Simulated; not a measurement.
Reactions of C$_{6}$H$_{10}$O$_{2}$, SMILES `CCC(=O)CC(C)=O`.

Computed with an electronic-structure code on PBE0-D4/def2-TZVP structures; ΔE is electronic, products minus reactants. CCSD(T)/CBS adds triple-zeta CCSD(T) − MP2 to the extrapolated MP2 energy (def2 sets, frozen cores). This one scheme is used for every species. DFT in def2-TZVPP. Triplets are unrestricted, without spin–orbit coupling. def2 core potentials past Kr. For Ga, Hf, Se outer-core shells are correlated without core-valence functions, which leaves a few kJ/mol of doubt a bond. Scalar relativity is left out up to krypton. Each species was taken in one conformer, which may not be the lowest. Close contacts that the SMILES don't draw, and that count in the energies: H···Hf 2.67 Å in `CC[Se][Hf]([Cl])([Cl])[Cl]`; O···B 1.75 Å in `BC(C)=O`.

| reaction | CCSD/CBS(def2) (kJ/mol) | B2PLYP (kJ/mol) | ωB97M-V (kJ/mol) | CCSD(T)/CBS(def2) (kJ/mol) |
| --- | --- | --- | --- | --- |
| `CCC(=O)CC(C)=O` + `[OH][Ga]([F])[F]` → `C[O][Ga]([F])[F]` + `CC(=O)CC(C)=O` | 65 | 59 | 64 | 65 |
| `CCC(=O)CC(C)=O` + `CC(C)C` → `CC(=O)CC(=O)CC(C)C` + ethane | 5 | 6 | 4 | 3 |
| `CCC(=O)CC(C)=O` → `CC(=O)CC(C)=O` + `[CH2]` (triplet) | 427 | 427 | 441 | 438 |
| `CCC(=O)CC(C)=O` + H₂ → `CC(=O)CC(C)=O` + CH₄ | -69 | -72 | -66 | -65 |
| `CCC(=O)CC(C)=O` + H₂S → `CCC(=O)S` + acetone | -11 | -21 | -13 | -13 |
| `CCC(=O)CC(C)=O` + acetylene → `C#CCC(C)=O` + `CCC=O` | 16 | 11 | 17 | 18 |
| `CCC(=O)CC(C)=O` + `[Cl][Hf]([Cl])([Cl])[SeH]` → `CC[Se][Hf]([Cl])([Cl])[Cl]` + `CC(=O)CC=O` | 38 | 37 | 41 | 35 |
| `CCC(=O)CC(C)=O` + silanol → `CC(=O)O[SiH3]` + `CCC(C)=O` | -40 | -47 | -45 | -39 |
| `CCC(=O)CC(C)=O` + BH₃ → `BC(C)=O` + `CCC(C)=O` | -17 | -26 | -26 | -20 |
| `CCC(=O)CC(C)=O` + `OCC=S` → `COCC=S` + `CC(=O)CC(C)=O` | 57 | 55 | 58 | 58 |

Largest T1 diagnostic: 0.017, for `BC(C)=O`.

Wall-clock times of runs on species here (2 to 24 atoms): PBE0-D4/def2-TZVPP single point (26 runs), 0.05 to 7.5 s each on 2 to 8 threads, plus one NVIDIA H100 GPU for 3 of the runs; PBE0-D4/def2-TZVP vibrational analysis (23 runs), 0.15 s to 5.2 min each on 2 to 8 threads, plus one NVIDIA H100 GPU for one of the runs. They ran on various AMD EPYC, Arm Neoverse and Intel Xeon processors (where recorded). Some hosts and some GPUs were shared with other jobs. The program was a development build.
